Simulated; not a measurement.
Results of a calculation; reference values are marked as such.
Species: the actinium ion Ac64+. Configuration: [Ar] 3d7.

Level of theory: scalar-relativistic Kohn-Sham, SCAN, spin-polarised, spherical densities, finite nucleus; open shells are filled with parallel spins first (spin-orbit coupling, left out, can overturn this in heavy ions); meta-GGA in the generalised Kohn-Sham scheme; Fermi nuclear charge, rms radius 5.6697 fm (a radial shooting solver on a logarithmic mesh with Libxc functionals).

Energy parts (hartree):
part                       energy
total                 -21722.6040
kinetic                25729.8563
electron-nucleus      -50112.6890
Hartree                 2939.7882
exchange-correlation    -279.5595

Orbitals (lengths in bohr, moments of r in powers of bohr; r(max) is where P^2 peaks; r(90%) holds 90 % of the orbital's charge):
| orbital | occ. | eigenvalue (hartree) | <r> | r(max) | r(90%) | <1/r> |
|---|---|---|---|---|---|---|
| 1s up | 1 | -4098.955 | 0.01433 | 0.008615 | 0.0264 | 115.7 |
| 1s down | 1 | -4098.928 | 0.01433 | 0.008615 | 0.0264 | 115.7 |
| 2s up | 1 | -887.2407 | 0.05996 | 0.05068 | 0.0935 | 27.38 |
| 2s down | 1 | -886.5793 | 0.05994 | 0.05066 | 0.0934 | 27.39 |
| 2p up | 3 | -771.0834 | 0.05535 | 0.04292 | 0.0904 | 23.25 |
| 2p down | 3 | -770.4934 | 0.05531 | 0.04290 | 0.0903 | 23.26 |
| 3s up | 1 | -328.5401 | 0.1503 | 0.1408 | 0.220 | 10.48 |
| 3s down | 1 | -327.5739 | 0.1505 | 0.1409 | 0.220 | 10.46 |
| 3p up | 3 | -295.2325 | 0.1521 | 0.1418 | 0.226 | 9.320 |
| 3p down | 3 | -294.2889 | 0.1523 | 0.1419 | 0.227 | 9.300 |
| 3d up | 5 | -267.5354 | 0.1367 | 0.1147 | 0.209 | 8.675 |
| 3d down | 2 | -266.3932 | 0.1369 | 0.1148 | 0.210 | 8.664 |

The highest occupied level is 3d down at -7248.9 eV. Summed over all electrons, <r^2> = 0.3956 bohr^2, which gives a Langevin (diamagnetic) susceptibility term of -0.313 x 10^-6 cm^3/mol. The density falls to 0.001 e/bohr^3 at r = 0.51 bohr. The spin density at the nucleus is -97.8 e/bohr^3 (1s -40.6, 2s -409.4, 3s 352.2). Spin moment in Bohr magnetons: 3. The electron density at the nucleus is 5.272e+06 e/bohr^3 (large components only).

Time and hardware: the run behind this needed 0.11 s of wall time on one thread (processor not recorded).
